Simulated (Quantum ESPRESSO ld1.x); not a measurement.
Values are calculated unless marked as measured or tabulated.
Cf82+, configuration [Ne] 3s2 3p4.

Code: ld1.x of Quantum ESPRESSO 7.5. Model: Dirac Kohn-Sham, PBE, spin-unpolarised, spherical densities, point nucleus; open shells are shared between the two j in proportion to 2j + 1.

Energy parts (hartree):
part                     energy
total                 -24020.96
kinetic                32666.06
electron-nucleus      -58338.51
Hartree                 1903.01
exchange-correlation    -251.52

Orbitals (lengths in bohr, moments of r in powers of bohr; r(max) is where P^2 peaks; r(90%) holds 90 % of the orbital's charge):
| orbital | occ. | eigenvalue (hartree) | <r^2> | r(max) | r(90%) | <r> | small-component weight |
|---|---|---|---|---|---|---|---|
| 1s1/2 | 2 | -5269.0937 | 0.0002168 | 0.0072 | 0.0231 | 0.01236 | 1.49e-01 |
| 2s1/2 | 2 | -1233.0940 | 0.003106 | 0.043 | 0.0804 | 0.05062 | 3.60e-02 |
| 2p1/2 | 2 | -1203.7095 | 0.002107 | 0.031 | 0.0693 | 0.04061 | 3.60e-02 |
| 2p3/2 | 4 | -1006.2072 | 0.003213 | 0.040 | 0.0834 | 0.05140 | 2.98e-02 |
| 3s1/2 | 2 | -490.1353 | 0.01820 | 0.120 | 0.185 | 0.1257 | 1.40e-02 |
| 3p1/2 | 1.33333 | -479.3466 | 0.01600 | 0.110 | 0.176 | 0.1167 | 1.39e-02 |
| 3p3/2 | 2.66667 | -425.7839 | 0.02059 | 0.127 | 0.198 | 0.1331 | 1.22e-02 |

The highest occupied level is 3p3/2 at -11586.2 eV. Summed over all electrons, <r^2> = 0.1364 bohr^2, which gives a Langevin (diamagnetic) susceptibility term of -0.108 x 10^-6 cm^3/mol. For comparison, the ionisation energy in NIST's Atomic Spectra Database is 11650 eV (theoretical). In exact Kohn-Sham theory the highest level is minus the ionisation energy, but local and semilocal functionals leave it too shallow, through self-interaction and a potential that decays too fast; potentials with the right tail come closer.

Beside tabulated values, note that spin-unpolarised runs miss the spin-polarisation part of the exchange energy of open shells.

Cost: the run behind this took 1.3 s on one thread (processor not recorded).
